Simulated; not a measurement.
A made-up structure of C3HSi, doublet:

| atom | x (Å) | y (Å) | z (Å) |
| --- | --- | --- | --- |
| C1 | 0.4320 | -0.8500 | -0.9436 |
| C2 | 0.7321 | -0.7044 | 0.7652 |
| C3 | -0.1221 | 0.0171 | 0.1478 |
| Si4 | -1.4532 | 1.0092 | -0.4524 |
| H5 | -0.7874 | 1.1180 | -1.8112 |

It is relaxed with PBE-D4/def2-SVP and then PBE0-D4/def2-TZVP. Atoms count as bonded within 1.22 times the sum of their covalent radii (H–H: 0.88 Å). The end point is not checked to be a true minimum.

(1) Does its bonding change? (A judgement: the text doesn't fix the answer.)

Results:

(1) By the calculation: Yes. Formed: C1–Si4; broken: none.

Where it ends: The first stage lowers the energy by 1.89 eV in 19 steps. It ends as C₃HSi ([C]1[C]2[SiH][C]12):
```tsv
atom	x (Å)	y (Å)	z (Å)
C1	0.0214	-0.7834	-0.6248
C2	0.9125	-0.7317	0.3744
C3	0.0319	0.2761	0.4388
Si4	-1.4876	0.4612	-0.7862
H5	-0.6768	1.3678	-1.6964
```

Labels in which every atom is bracketed show which atoms are joined, not bond orders.

For scale, one of the runs: PBE0-D4/def2-TZVP relaxation, 136 basis functions, launched by `dft run in.yaml --threads 2 --pin off --events-out ev --progress --plain --max-ram 4352MiB`. Hardware: 2 CPU threads of an AMD EPYC 7R43, shared host. Wall time about 20 s.
